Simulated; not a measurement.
Exchange energies: the exact (Fock) value of the Kohn-Sham orbitals and density-functional approximations, as 100 (|E| - |E exact|)/|E exact|, negative where the magnitude is too small. Species: Cu [Ar] 3d10 4s1; Fr+ [Rn]; H 1s1; Ba2+ [Xe]; Cs4+ [Kr] 4d10 5s2 5p3. Calculated with a radial shooting solver on a logarithmic mesh with Libxc functionals: non-relativistic Kohn-Sham, PBE, spin-polarised, spherical densities, point nucleus. Every spin shell is full or empty, so the densities are truly spherical. Functionals are evaluated on that one density, not self-consistently.

functional             Cu       Fr+          H      Ba2+      Cs4+
exact (hartree)  -65.5486  -394.255  -0.306825  -188.849  -182.902
LDA                 -5.62     -3.71     -14.03     -4.66     -4.70
PW86                +0.68     -0.46      +0.14     -0.25     -0.24
WC                  -0.60     -0.64      -3.67     -0.83     -0.84
APBE                +0.98     +0.18      -0.08     +0.27     +0.28
TPSS                +0.47     -0.49      +0.24     -0.34     -0.33
revTPSS             -0.28     -0.94      +0.20     -0.94     -0.94
SCAN                +0.59     +0.01      +0.22     +0.13     +0.14
Tao-Mo              -0.11     -0.87      +0.31     -0.84     -0.83
MVS                 +0.32     +0.03      +0.25     +0.05     +0.06

Run times: 5 timed runs behind this needed 0.07 to 0.34 s of wall time each (median 0.23 s), on one thread (processor not recorded).
